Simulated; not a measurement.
Values are calculated unless marked as measured or tabulated.
Species: Ce19+. Configuration: [Kr] 4d3. Code: a radial shooting solver on a logarithmic mesh with Libxc functionals. Model: scalar-relativistic Kohn-Sham, exchange-only LDA, spin-polarised, spherical densities, point nucleus; open shells are filled with parallel spins first (spin-orbit coupling, left out, can overturn this in heavy ions).

Normalised radial functions P(r) = r R(r), r in bohr:

```
   r/bohr * 3d up, o 4s down, + 4d down (the largest magnitude, 2, reaches the edge; | marks zero, & curves that meet)
 0.001417                             & o
 0.002048                             & o
 0.002982                             &  o
 0.004309                             &   o
 0.006225                             &   o
 0.009067                             &    o
   0.0131                             &    o
  0.01908                             +*  o
  0.02757                             |&
  0.03983                          o  | +*
  0.05801                     o       |   +  *
  0.08382                      o      |      +     *
   0.1211                             o         +          *
   0.1764                             |          &               *
   0.2548                             |    +    o               *
   0.3712                     +o      |                *
   0.5363        o  +                 |     *
   0.7748             +o              |*
    1.128                       + o   *
     1.63                            +&
```

3d up: eigenvalue -1341.4 eV, 0 radial nodes, <r> = 0.251 bohr, 90 % of the charge inside 0.392 bohr. 4s down: eigenvalue -700.53 eV, 3 radial nodes at r = 0.0303, 0.121, 0.326 bohr, <r> = 0.602 bohr, 90 % of the charge inside 0.856 bohr. 4d down (empty): eigenvalue -519.11 eV, 1 radial node at r = 0.301 bohr, <r> = 0.648 bohr, 90 % of the charge inside 0.949 bohr.

Cost: the calculation behind this took 0.18 s of wall time on one thread (processor not recorded).
